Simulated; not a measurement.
The numbers below are computed, except where a source is named.
Species: Se6+. Configuration: [Ar] 3d10 (the NIST ground configuration).

Level of theory: Dirac Kohn-Sham, exchange-only LDA, spin-unpolarised, spherical densities, point nucleus (a radial shooting solver on a logarithmic mesh with Libxc functionals).

Energy parts (hartree):
total: -2414.72150
kinetic: 2473.98939
electron-nucleus: -5746.98028
Hartree: 937.77493
exchange: -79.50554

Orbitals (lengths in bohr, moments of r in powers of bohr):
orbital,occ.,eigenvalue (hartree),<1/r>
1s1/2,2,-461.8328,34.52
2s1/2,2,-62.11009,7.673
2p1/2,2,-56.10495,7.647
2p3/2,4,-54.57237,7.411
3s1/2,2,-10.94525,2.502
3p1/2,2,-8.88625,2.387
3p3/2,4,-8.66843,2.330
3d3/2,4,-5.09298,2.070
3d5/2,6,-5.05911,2.056
4s1/2,0,-3.24521,0.9091
4p1/2,0,-2.70458,0.8271
4p3/2,0,-2.67166,0.8158
4d3/2,0,-1.85099,0.6633
4d5/2,0,-1.84643,0.6615
4f5/2,0,-1.21217,0.4347
4f7/2,0,-1.21205,0.4346

The highest occupied level is 3d5/2 at -137.67 eV. Summed over all electrons, <r^2> = 8.165 bohr^2, which gives a Langevin (diamagnetic) susceptibility term of -6.47 x 10^-6 cm^3/mol.

The calculation behind this took 0.12 s (wall time) on one thread (processor not recorded).
